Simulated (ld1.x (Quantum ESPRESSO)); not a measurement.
# Transferability test, TM potential for I (Z = 53)

* Element: I
* Generator: ld1.x (Quantum ESPRESSO) 7.5
* Type: norm-conserving Troullier–Martins (Kleinman–Bylander form)
* Functional: BP86
* Relativity: scalar-relativistic
* Frozen core: [Kr]
* Valence charge: 17
* Reference configuration: 4d10 5s2 5p3.5 (charge +1.5)
* Partial waves: 5s (bound): rc 1.70 bohr; 5p (bound): rc 2.05 bohr; 4d (bound): rc 0.90 bohr
* Local potential: all-electron potential smoothed inside 1.20 bohr (lloc = -1)
* Core correction: Bessel-smoothed model core inside 0.90 bohr

Energies are relative to the spin-unpolarised reference configuration 4d10 5s2 5p3.5; without spin polarisation the order of configurations can differ from experiment. Not all tests gave a result: 1 of 7 tests not solved or not reliable. Left out of the table: 4d9 5s2 5p5 (solver errors, printed error -2806 eV).

```tsv
valence configuration	charge	ΔE all-electron (eV)	error AE − PS (meV)
4d10 5s2 5p5	0	-20.094	+4.6
4d10 5s2 5p4	+1	-8.846	+2.5
4d10 5s2 5p3	+2	11.136	-2.8
4d9 5s2 5p6	0	25.750	-584
4d10 5s2 5p5.3	-0.3	-21.910	+4.6
4d10 5s2 5p4.5	+0.5	-15.505	+4.1
```

Levels in the configuration 4d10 5s2 5p5.3:

```csv
level,all-electron (eV),pseudo (eV)
4d,-47.798,-47.860
5s,-15.120,-15.119
5p,-4.931,-4.929
```

Note: ghost states, extra bound levels that the all-electron valence spectrum of the same l lacks: s at -219.4 eV, p at -62.5 eV. A true bound ghost makes a file unfit for plane-wave use.

Timing: the calculation behind this took 2.1 s (wall time) on one thread (processor not recorded).
